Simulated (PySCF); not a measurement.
Molecule: `FB(F)[SiH3]`, BF2H3Si.

Atoms are numbered as in `[F:1][B:2]([F:3])[SiH3:4]`. Each H is labelled by its parent atom.

Spin–spin couplings on one PBE0-D3(BJ)/def2-SVP geometry, PySCF 2.14.0 with density-fitted response routines, gas phase, non-relativistic, equivalent pairs averaged; isotopes 19F, 11B, 29Si, 1H; functional B3LYP.

Question: How do the couplings (Hz) change with the basis set? Times are CPU seconds on shared hosts with different chips, so compare them loosely. Far from the basis limit: pcJ-0, 6-31G*, def2-TZVP, cc-pVTZ.

Answer: 
```
    basis set  functions  1J(F1,B2)  1J(Si4,H(Si4))  1J(B2,Si4)  2J(F1,F3)  2J(F1,Si4)  2J(H(Si4),H(Si4))  3J(F1,H(Si4))  core-s
        pcJ-0         65     -326.7          -210.3      -117.8     -438.0       -42.1               -4.8            5.8     4.8
       6-31G*         66     -100.2          -178.8      -123.9     -185.6       -64.4               -1.9            6.3     8.7
        pcJ-1        142     -208.3          -212.0      -135.8     -287.9       -74.6               -0.4            8.3      12
    def2-TZVP        148     -210.5          -165.8      -122.9     -303.0       -65.9                0.2            6.8      23
      cc-pVTZ        166     -248.2          -153.8      -114.3     -292.2       -51.6               -0.5            5.6      27
aug-cc-pVTZ-J        266     -195.6          -209.0      -129.3     -263.9       -72.3                1.3            8.3      33
        pcJ-2        279     -195.3          -211.5      -130.5     -281.2       -72.5                0.7            8.3      35
```

The Fermi-contact term samples the wavefunction at the nucleus, which is why sets with added tight s functions (names with J) are made for couplings.

Hardware for the timed runs behind this: one thread of Arm Neoverse N1 or Arm Neoverse V1. The machines were shared with other jobs.
